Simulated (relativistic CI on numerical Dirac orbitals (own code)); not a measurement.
Computed by Dirac-Coulomb-Breit CI, separate exchange-only KLI orbitals for each configuration, a model potential for QED, unscaled Slater integrals (own radial code, finite nucleus).

Configuration list (outside the closed core [Ne]): 3s2 3p2, 3s2 3p 3d, 3s 3p3, 3s2 3d2, 3p4, 3s 3p2 3d, 3p2 3d2, 3s 3p 3d2, 3p3 3d, 3s2 3d 4s, 3s2 3d 4p, 3s2 3p 4s, 3s2 3p 4p, 3s 3p 3d 4s, 3p3 4s, 3s2 3p 4d, 3s 3p 3d 4p, 3s2 3p 4f, 3p3 4p, 3s 3p2 4s, 3p2 3d 4s, 3s 3p2 4p, 3p2 3d 4p, 3s 3p2 4d, 3s2 4s2, 3s 3p2 4f, 3s2 3p 5s, 3s2 4s 4p, 3s2 3p 5p, 3s2 3p 5d, 3s2 4p2, 3s2 3p 5f, 3s2 3p 5g, 3s 3p 4s2, 3s 3p 4s 4p, 3s 3p2 5s. Levels of other configurations are missing.

At this charge energies of transitions that change n are usually good to better than 1 %, and those within a shell (Δn = 0) to a few per cent.

Outline of the computed level scheme of Rf XCI. Lowest level of each configuration: 3s2 3p2 3P_0 at 0.00 eV; 3s 3p3 3P°_2 at 2270.88 eV; 3s2 3p 3d 3F°_2 at 2306.29 eV; 3s 3p2 3d 3D_1 at 2617.17 eV; 3p4 3P_2 at 4591.86 eV; 3s2 3d2 3F_2 at 4676.66 eV.

Some strong electric-dipole decays among the lowest 45 levels: 3s2 3d2 3F_2 → 3s2 3p 3d 3D°_1 (1.6e+14 s⁻¹); 3s2 3p 3d 3D°_1 → 3s2 3p2 3P_0 (1.4e+14 s⁻¹); 3s 3p2 3d 3D_1 → 3s 3p3 1P°_1 (1.3e+14 s⁻¹); 3s2 3p 3d 3P°_1 → 3s2 3p2 3P_1 (1.2e+14 s⁻¹); 3s 3p3 1D°_2 → 3s2 3p2 1D_2 (1.2e+14 s⁻¹); 3s2 3p 3d 3P°_0 → 3s2 3p2 3P_1 (9.8e+13 s⁻¹); 3s2 3d2 3P_0 → 3s 3p3 1P°_1 (9.5e+13 s⁻¹); 3s 3p2 3d 3D_2 → 3s 3p3 3P°_2 (7.4e+13 s⁻¹).

LS names give the leading component of a level, which can be under half, so a name can repeat, a term be missing and a line seem to break the LS rules.

Timing: the calculation behind this took 3 s of wall time on one thread (processor not recorded).
